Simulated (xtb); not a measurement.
Al2F6, singlet, at a GFN2-xTB geometry (such geometries of metal compounds can be far from the true shape); GFN2-xTB run with xtb.

xtb was given this input:
```
$ xtb mol.xyz --gfn 2 --json

# file mol.xyz
8

Al     1.35366640     0.00526624     0.00743470
Al    -1.35366640    -0.00526624    -0.00743470
F     -0.00463586     1.17383774     0.01260132
F      2.02896856    -0.00789851     1.48219212
F      2.04500374     0.02374771    -1.45981678
F      0.00463586    -1.17383774    -0.01260132
F     -2.04500374    -0.02374771     1.45981678
F     -2.02896856     0.00789851    -1.48219212
```

It wrote (shortened):

```
   ID    Z sym.   atoms
    1   13 Al     1, 2
    2    9 F      3-8

           -------------------------------------------------
          |                Calculation Setup                |
           -------------------------------------------------

           -------------------------------------------------
          |                 G F N 2 - x T B                 |
           -------------------------------------------------

          ...................................................
          :                      SETUP                      :
          :.................................................:
          :  # basis functions                  44          :
          :  # atomic orbitals                  42          :
          :  # shells                           18          :
          :  # electrons                        48          :
          :  max. iterations                   250          :
          :  Hamiltonian                  GFN2-xTB          :
          :  restarted?                      false          :
          :  GBSA solvation                  false          :
          :  PC potential                    false          :
          :  electronic temp.          300.0000000     K    :
          :  accuracy                    1.0000000          :
          :  -> integral cutoff          0.2500000E+02      :
          :  -> integral neglect         0.1000000E-07      :
          :  -> SCF convergence          0.1000000E-05 Eh   :
          :  -> wf. convergence          0.1000000E-03 e    :
          :  Broyden damping             0.4000000          :
          :  net charge                          0          :
          :  unpaired electrons                  0          :
          ...................................................

 iter      E             dE          RMSdq      gap      omega  full diag
   1    -31.0350716 -0.310351E+02  0.193E+01    9.70       0.0  T
   2    -31.1233286 -0.882570E-01  0.120E+01    9.06       1.0  T
   3    -31.1202592  0.306937E-02  0.486E+00    7.69       1.0  T
   4    -31.1205723 -0.313111E-03  0.484E+00    7.69       1.0  T
   5    -31.1527552 -0.321828E-01  0.888E-01    8.48       1.0  T
   6    -31.1524565  0.298665E-03  0.439E-01    8.42       1.0  T
   7    -31.1526306 -0.174102E-03  0.342E-01    8.60       1.0  T
   8    -31.1528526 -0.221988E-03  0.469E-02    8.53       1.0  T
   9    -31.1528565 -0.391512E-05  0.179E-02    8.53       2.0  T
[...]
         :: total energy             -31.067653920170 Eh    ::
[...]
     1  13 Al       3.525     0.654    87.338    19.044
     2  13 Al       3.525     0.654    87.338    19.044
     3   9 F        1.338    -0.175    10.965     3.913
     4   9 F        0.672    -0.240    11.675     4.034
     5   9 F        0.672    -0.240    11.675     4.034
     6   9 F        1.338    -0.175    10.965     3.913
     7   9 F        0.672    -0.240    11.675     4.034
     8   9 F        0.672    -0.240    11.675     4.034

 Mol. C6AA /au·bohr⁶  :       1408.086182
 Mol. C8AA /au·bohr⁸  :      66729.536242
 Mol. α(0) /au        :         62.047507

Wiberg/Mayer (AO) data.
largest (>0.10) Wiberg bond orders for each atom

 ---------------------------------------------------------------------------
     #   Z sym  total        # sym  WBO       # sym  WBO       # sym  WBO
 ---------------------------------------------------------------------------
     1  13 Al   3.821 --     4 F    1.231     5 F    1.231     6 F    0.658
                             3 F    0.658
     2  13 Al   3.821 --     8 F    1.231     7 F    1.231     3 F    0.658
                             6 F    0.658
     3   9 F    1.438 --     2 Al   0.658     1 Al   0.658
     4   9 F    1.319 --     1 Al   1.231
     5   9 F    1.319 --     1 Al   1.231
     6   9 F    1.438 --     1 Al   0.658     2 Al   0.658
     7   9 F    1.319 --     2 Al   1.231
     8   9 F    1.319 --     2 Al   1.231
 ---------------------------------------------------------------------------

Topologies differ in total number of bonds
Writing topology from bond orders to xtbtopo.mol

molecular dipole:
                 x           y           z       tot (Debye)
 q only:        0.000      -0.000       0.000
   full:        0.000      -0.000       0.000       0.000
molecular quadrupole (traceless):
                xx          xy          yy          xz          yz          zz
 q only:       -1.090      -0.023       4.819       0.014       0.092      -3.729
  q+dip:       -4.219      -0.043       6.659      -0.010       0.098      -2.440
   full:       -0.893      -0.041       9.494       0.042       0.194      -8.602

           -------------------------------------------------
          | TOTAL ENERGY              -31.067653920170 Eh   |
          | GRADIENT NORM               0.000046610216 Eh/α |
          | HOMO-LUMO GAP               8.522009550828 eV   |
           -------------------------------------------------

normal termination of xtb
```
